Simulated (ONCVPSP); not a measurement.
# LDA (Perdew-Zunger) ONCV dataset for At, scalar-relativistic all-electron reference.

* Element: At (Z = 85)
* Generator: ONCVPSP 4.0.1
* Type: optimised norm-conserving Vanderbilt (ONCV)
* Functional: LDA (Perdew-Zunger)
* Relativity: scalar-relativistic
* Frozen core: [Xe] 4f14
* Valence charge: 17
* Reference configuration: 5d10 6s2 6p5
* Partial waves: 6s: rc 1.70 bohr, ncon 4, nbas 8, qcut 3.6 1/bohr, 2 projectors, debl 2.4 Ha; 6p: rc 1.75 bohr, ncon 5, nbas 8, qcut 4.7 1/bohr, 1 projector; 5d: rc 1.30 bohr, ncon 5, nbas 10, qcut 11.2 1/bohr, 2 projectors, debl 2 Ha
* Local potential: polynomial inside 1.15 bohr (lpopt 5, dvloc0 4 Ha)
* Core correction: polynomial model core, fcfact 0.4

Poles of the logarithmic derivatives, all-electron (AE) and pseudo (PS). s: poles at 2.7 (AE) and 2.7 (PS) Ha. p: poles at 4.1 (AE) and -1.9, 3.2 (PS) Ha. d: poles at 0.8 (AE) and 0.8 (PS) Ha. Test radii: s 1.72, p 1.77, d 1.32 bohr.

* Cutoffs needed: 59 Ha and 68 Ha (the cutoffs (Ha) at which the residual kinetic energy of the hardest occupied pseudo-wave falls to 1 and 0.1 mHa per electron)
* Ghost test: ghosts flagged at negative energy: s at -121.1 eV, p at -53.1 eV; no localised positive-energy state flagged; a true bound ghost makes a file unfit for plane-wave use
* Largest excitation error: -47 meV (all-electron minus pseudo) for 5d10 6s2 6p1, out of 4 test configurations
* rms error of d²Exc/dni dnj: 4.74 mHa without and 0.74 mHa with the model core

Run time: the ONCVPSP run behind this took 5.3 s of wall time on one thread (processor not recorded).
